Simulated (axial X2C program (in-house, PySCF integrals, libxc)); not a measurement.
# Ω levels of OCmO²⁺ from open-shell CI on f(δφ)4 f(π)0

Computed with an axial X2C code built on PySCF integrals: two-component X2C with atomic mean-field Coulomb and Gaunt terms, basis O dyall-v3z, Cm dyall-v3z (cores contracted in-house). Orbitals come from Hartree–Fock averaged over the configuration Cm f(δφ)4 f(π)0; CI then distributes these electrons over the f(δφ), f(π) shells of Cm.

O–Cm–O held linear, both bonds 1.598 Å (near the minimum of the configuration average).

Active spinors (ω > 0):

| shell | ω | ε (eV) | character |
| --- | --- | --- | --- |
| f(δφ) | 3/2 | -21.96 | 98% Cm f |
| f(δφ) | 5/2 | -21.64 | 100% Cm f |
| f(δφ) | 5/2 | -20.47 | 100% Cm f |
| f(δφ) | 7/2 | -19.93 | 100% Cm f |
| f(π) | 1/2 | -12.01 | 63% Cm f, 22% O p, 12% Cm p |
| f(π) | 3/2 | -11.13 | 68% Cm f, 20% O p, 8% Cm p |

Lowest levels of this model:

| Ω | energy (cm⁻¹) | g∥ | configuration |
| --- | --- | --- | --- |
| 0 | 0 | 0.00 | 100% f(δφ)4 |
| 1 | 3208 | 3.88 | 100% f(δφ)4 |
| 2 | 6063 | 7.84 | 100% f(δφ)4 |
| 0 | 13180 | 0.00 | 97% f(δφ)4 |
| 5 | 14895 | 10.01 | 99% f(δφ)4 |
| 0 | 15155 | 0.00 | 94% f(δφ)4 + 6% f(δφ)3 f(π)1 |
| 4 | 16211 | 6.98 | 97% f(δφ)4 |
| 6 | 17625 | 13.31 | 98% f(δφ)4 |
| 0 | 20254 | 0.00 | 97% f(δφ)4 |
| 5 | 20502 | 10.45 | 96% f(δφ)4 |
| 1 | 22152 | 2.66 | 96% f(δφ)4 |
| 4 | 22283 | 7.23 | 96% f(δφ)4 |
| 6 | 23429 | 12.74 | 98% f(δφ)4 |
| 10 | 23977 | 20.09 | 100% f(δφ)4 |
| 5 | 24817 | 9.91 | 96% f(δφ)4 |
| 1 | 25150 | 3.58 | 92% f(δφ)4 + 7% f(δφ)3 f(π)1 |
| 3 | 25152 | 4.09 | 94% f(δφ)4 + 6% f(δφ)3 f(π)1 |
| 7 | 25478 | 15.94 | 98% f(δφ)4 |
| 1 | 27605 | 3.37 | 96% f(δφ)4 |

g∥ is the magnitude of 2⟨Lz + ge Sz⟩ for the +Ω component.

This point took 7.1 s on 1 thread of Arm Neoverse V2 (shared host).

There is no dynamic correlation: spin–orbit spacings and, for f shells, spacings inside one term are the most reliable numbers, splittings between terms come out too wide, and energies between configurations are not reliable, so the lowest level need not be the ground state of the molecule. At most 6 roots were kept for each Ω > 0 (twice that for Ω = 0) within 3.5 eV of the lowest, so higher up levels can be missing between those listed; levels with Ω > 0 are doubly degenerate and listed once, Ω = 0 levels singly. States that fill the shells left empty in the average are placed too high. Along the bond the averaged SCF switches between close solutions, so this one may not be the lowest. The molecule was held linear; bending was not examined.
